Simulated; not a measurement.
Xe3+, 51 electrons, occupied as [Kr] 4d10 5s2 5p3. Calculated with a radial shooting solver on a logarithmic mesh with Libxc functionals: Dirac Kohn-Sham, BLYP, spin-unpolarised, spherical densities, finite nucleus; open shells fill j = l - 1/2 first; Fermi nuclear charge, rms radius 4.7859 fm.

Unscreened Slater integrals over Kohn-Sham orbitals (hartree). Large and small components are both included.

\begin{tabular}{lr}
integral & value \\ \hline
F0(5p3/2,5p3/2) & 0.44101 \\
F2(5p3/2,5p3/2) & 0.23956 \\
F0(5p3/2,5p1/2) & 0.44870 \\
G2(5p3/2,5p1/2) & 0.24257 \\
F0(5p3/2,5s1/2) & 0.47231 \\
G1(5p3/2,5s1/2) & 0.31358 \\
F0(5p3/2,4d5/2) & 0.54852 \\
F2(5p3/2,4d5/2) & 0.15797 \\
G1(5p3/2,4d5/2) & 0.048192 \\
G3(5p3/2,4d5/2) & 0.045810 \\
F0(5p1/2,5p1/2) & 0.45698 \\
F0(5p1/2,5s1/2) & 0.48247 \\
G1(5p1/2,5s1/2) & 0.32919 \\
F0(5p1/2,4d5/2) & 0.56601 \\
G3(5p1/2,4d5/2) & 0.051210 \\
F0(5s1/2,5s1/2) & 0.51416 \\
F0(5s1/2,4d5/2) & 0.62521 \\
G2(5s1/2,4d5/2) & 0.077713 \\
F0(4d5/2,4d5/2) & 1.0278 \\
F2(4d5/2,4d5/2) & 0.52130 \\
F4(4d5/2,4d5/2) & 0.34670 \\
\end{tabular}

Cost: the calculation behind this took 0.13 s of wall time on one thread (processor not recorded).
